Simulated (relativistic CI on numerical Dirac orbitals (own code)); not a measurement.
# Inner-shell lines of Ts⁹¹⁺

Method of calculation: Dirac-Coulomb-Breit CI, orbitals from a KLI potential per configuration, model QED, unscaled Slater integrals (own radial code, finite nucleus).

Configuration list (outside the closed core 1s2 2s2 3s2 3p6): 2p⁶3d⁸, 2p⁵3d⁹, 2p⁵3d⁸4s, 2p⁵3d⁸4d. Levels of other configurations are missing.

The table holds the strongest lines. The upper levels have an inner-shell vacancy. Auger decay, open to those above the ionisation limit, is not computed, and radiative decays to configurations outside the model are missing too. Absolute energies can be off by a few tenths of a per cent, so close lines can change order. LS names give the leading component, which can be well under half, for lower levels too. Brackets number the levels in order of energy.

```
   λ (Å)                Upper           Lower   A (s⁻¹)  gA (s⁻¹)
0.524767     2p⁵3d⁹ ¹D°2 [11]  2p⁶3d⁸ ¹D2 [2]  9.11e+15  4.55e+16
0.524759     2p⁵3d⁹ ³F°4 [10]  2p⁶3d⁸ ³F4 [1]  3.88e+15  3.49e+16
0.524292     2p⁵3d⁹ ³F°3 [15]  2p⁶3d⁸ ¹G4 [6]  9.90e+15  6.93e+16
0.523974     2p⁵3d⁹ ³D°2 [14]  2p⁶3d⁸ ³F3 [4]  8.62e+15  4.31e+16
 0.52396     2p⁵3d⁹ ³D°3 [12]  2p⁶3d⁸ ³F4 [1]  1.46e+16  1.02e+17
0.411711  2p⁵3d⁸4d ¹H°5 [270]  2p⁶3d⁸ ¹G4 [6]  2.41e+15  2.65e+16
0.411665  2p⁵3d⁸4d ¹G°4 [272]  2p⁶3d⁸ ¹G4 [6]  3.23e+15  2.91e+16
0.411434  2p⁵3d⁸4d ³G°3 [323]  2p⁶3d⁸ ³F2 [8]  4.53e+15  3.17e+16
0.335252    2p⁵3d⁹ ³P°2 [328]  2p⁶3d⁸ ³P1 [7]  5.03e+15  2.52e+16
0.335183    2p⁵3d⁹ ³F°3 [329]  2p⁶3d⁸ ¹G4 [6]  1.08e+16  7.58e+16
0.335142    2p⁵3d⁹ ³P°2 [328]  2p⁶3d⁸ ³P2 [5]  6.52e+15  3.26e+16
0.335003    2p⁵3d⁹ ³F°2 [330]  2p⁶3d⁸ ³F2 [8]  8.39e+15  4.20e+16
0.334976    2p⁵3d⁹ ³P°2 [328]  2p⁶3d⁸ ³F3 [4]  5.22e+15  2.61e+16
0.334971    2p⁵3d⁹ ³F°3 [329]  2p⁶3d⁸ ³F3 [4]  4.65e+15  3.25e+16
0.334817    2p⁵3d⁹ ³D°1 [331]  2p⁶3d⁸ ³F2 [8]  1.40e+16  4.20e+16
0.283082  2p⁵3d⁸4d ³G°5 [370]  2p⁶3d⁸ ³F4 [1]  3.28e+15  3.61e+16
0.283068  2p⁵3d⁸4d ³D°3 [378]  2p⁶3d⁸ ¹D2 [2]  3.96e+15  2.78e+16
0.283067  2p⁵3d⁸4d ³F°4 [371]  2p⁶3d⁸ ³F4 [1]  3.85e+15  3.46e+16
   0.283  2p⁵3d⁸4d ³G°4 [411]  2p⁶3d⁸ ³F3 [4]  2.86e+15  2.58e+16
0.282959  2p⁵3d⁸4d ³I°5 [427]  2p⁶3d⁸ ¹G4 [6]  3.02e+15  3.32e+16
```

Run time: the calculation behind this took 2.4 s of wall time on one thread (processor not recorded).
